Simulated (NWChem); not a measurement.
```tsv
	SMILES	formula	geometry optimised at
A	[Cl][La]([Cl])[Br]	LaBrCl2	PBE0/def2-SVP
B	CC[Te]O	C2H6OTe	PBE0/def2-SVP
C	[F][Al]([SH])[Cl]	AlHSClF	PBE0/def2-SVP
D	O[Si@@]1(Cl)N=CO1	CH2ClNO2Si	B3LYP/6-31G* (spherical d)
```

Q: Rank by lowest singlet excitation energy, lowest first, as NWChem gives it at BHandHLYP/def2-SVP, TDA; def2 core potentials past Kr. Flexible species stand in one conformer each, which need not be the lowest.

A: B (3.24 eV), A (4.77 eV), D (5.79 eV), C (6.26 eV)
